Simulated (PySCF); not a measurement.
**Structure and specific rotation at 589.3 nm (origin-invariant length gauge)**

Level of theory: TDDFT BHandHLYP/def2-SVPD circular dichroism and optical rotation, one conformer, gas phase (PySCF). Geometry: GFN2-xTB.

Each molecule in one low-energy conformer. The parent is N#C[SiH2][C@@H]1C[Si@@H]1[Se][SiH3].

The molecule is flexible and this is one conformer; a measurement averages over conformers. The calculation is non-relativistic, which matters for the atoms heavier than Zn.

How does the specific rotation at 589.3 nm (origin-invariant length gauge) change along this series?
- N#C[SiH2][C@@H]1C[Si@@H]1[Se][SiH3] (base)
- N#C[SiH2][C@H]1C[Si@@H]1[Se][SiH3] (diastereomer)


| molecule | [α]589 (deg dm⁻¹ (g/mL)⁻¹) | S1 (eV) | R(S1), velocity form (10⁻⁴⁰ esu² cm²) |
| --- | --- | --- | --- |
| N#C[SiH2][C@@H]1C[Si@@H]1[Se][SiH3] | -169.2 | 5.60 | +0.8 |
| N#C[SiH2][C@H]1C[Si@@H]1[Se][SiH3] | +373.9 | 5.21 | +0.5 |

The specific rotation at 589.3 nm (origin-invariant length gauge) is lowest for N#C[SiH2][C@@H]1C[Si@@H]1[Se][SiH3] and highest for N#C[SiH2][C@H]1C[Si@@H]1[Se][SiH3].

Two timed runs behind this (inputs of 17 atoms) took 2.5 min of wall time each, on one thread of Arm Neoverse V2. The hosts were shared with other jobs.
